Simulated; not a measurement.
Basis sets compared for cis-[MnF2(acac)2]- (C₁₀H₁₄F₂MnO₄⁻). Total charge -1; quintet. Geometry PBE-D4/def2-SVP. The program on 2 threads of AMD EPYC 7R13 on a shared host and a share (18 GiB) of an NVIDIA H100 80GB HBM3; times are rough, and most runs start from earlier orbitals.

```xyz
31

Mn   -1.1198    1.0738    0.4355
F    -2.6656    0.2375    0.7831
F    -1.7446    2.7091    0.7803
O    -0.2906   -0.7318    0.0621
C    -0.7714   -1.6150   -0.7267
C    -0.3836   -3.0440   -0.3815
C    -1.6047   -1.3738   -1.8355
C    -1.9907   -0.0671   -2.2642
C    -2.9465    0.0488   -3.4498
O    -1.6145    1.0125   -1.7366
H    -0.7040   -3.7815   -1.1429
H     0.7159   -3.1042   -0.2454
H    -0.8387   -3.3080    0.5966
H    -1.9688   -2.2407   -2.4065
H    -3.0690   -0.8966   -4.0148
H    -2.5933    0.8506   -4.1294
H    -3.9410    0.3663   -3.0699
O    -0.1778    0.7274    2.4247
C     1.0615    0.5670    2.5748
C     1.5037   -0.1293    3.8611
C     2.0697    0.9686    1.6487
C     1.8050    1.5904    0.4108
C     2.9747    2.0254   -0.4608
O     0.6578    1.8394   -0.0876
H     1.2149   -1.2001    3.7977
H     2.5938   -0.0648    4.0488
H     0.9493    0.3013    4.7193
H     3.1221    0.8076    1.9251
H     3.9604    1.8407    0.0083
H     2.8747    3.1052   -0.6961
H     2.9210    1.4854   -1.4292
```

Single mean-field runs in def2-TZVP are fitted with def2-universal-jkfit. At PBE-D4/def2-SVP the highest occupied level of the charge -1 quintet lies above zero (up to 0.02 eV). By energy differences its removal costs 3.22 eV (vertical, to the charge 0 quartet, at r2SCAN-D4/def2-TZVP), and other spins of that charge weren't run.

```csv
level,functions,energy (Eh),HOMO (eV),LUMO (eV),wall time
PBE-D4/def2-SVP,325,-2039.3192,0.02,1.37,4.6 s
PBE0-D4/def2-SVP,325,-2039.3558,-2.41,2.07,4.2 s
```

Q: Estimate the rows for PBE-D4/def2-TZVP, PBE0-D4/def2-TZVP (with forces).

A: 
| level | functions | energy (Eh) | HOMO (eV) | LUMO (eV) | wall time |
| --- | --- | --- | --- | --- | --- |
| PBE-D4/def2-TZVP | 625 | -2040.5044 | -0.30 | 1.00 | 4.3 s |
| PBE0-D4/def2-TZVP (with forces) | 625 | -2040.5270 | -2.60 | 1.88 | 6 s |
